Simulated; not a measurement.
Question: All-electron atom: the uranium ion U4+ in [Rn] 5f2. All-electron calculation, scalar-relativistic Kohn-Sham, r2SCAN, spin-polarised, spherical densities, finite nucleus; open shells are filled with parallel spins first (spin-orbit coupling, left out, can overturn this in heavy ions); meta-GGA in the generalised Kohn-Sham scheme; Fermi nuclear charge, rms radius 5.8571 fm. Program: a radial shooting solver on a logarithmic mesh with Libxc functionals. Some entries of the table are withheld. Estimate them.

orbital,occ.,eigenvalue (Ry),<1/r> (bohr^-1)
1s down,1,-8532.411,122.6
1s up,1,-8532.411,122.6
2s down,1,-1600.446,28.91
2s up,1,-1600.446,28.91
2p down,3,-1330.819,24.15
2p up,3,-1330.819,24.15
3s up,1,-407.3523,10.67
3s down,1,-407.3315,10.67
3p up,3,-332.2186,9.328
3p down,3,-332.1971,9.328
3d up,5,-266.6694,8.645
3d down,5,-266.6533,8.645
4s up,1,-106.5725,4.649
4s down,1,-106.5623,4.649
4p up,3,-81.93371,4.098
4p down,3,-81.92670,4.097
4d up,5,-56.94385,3.699
4d down,5,-56.93541,3.698
4f up,7,-30.50555,3.352
4f down,7,-30.48790,3.352
5s up,1,-25.98030,2.084
5s down,1,-25.91819,2.089
5p up,3,-18.38898,1.804
5p down,3,-18.29991,1.808
5d up,5,-10.27005,(1)
5d down,5,-10.15361,(2)
6s up,1,-6.30670,0.9116
6s down,1,-6.19977,0.9046
6p up,3,-4.35427,(3)
6p down,3,-4.27543,(4)
5f up,2,-2.94159,0.9904
5f down,0,-2.81421,0.9867

Answer: 
(1) 5d up <1/r> (bohr^-1): 1.501
(2) 5d down <1/r> (bohr^-1): 1.505
(3) 6p up <1/r> (bohr^-1): 0.7508
(4) 6p down <1/r> (bohr^-1): 0.7437

The calculation behind this needed 0.38 s on one thread of Arm Neoverse N1. The host was shared with other jobs, which can slow a run.
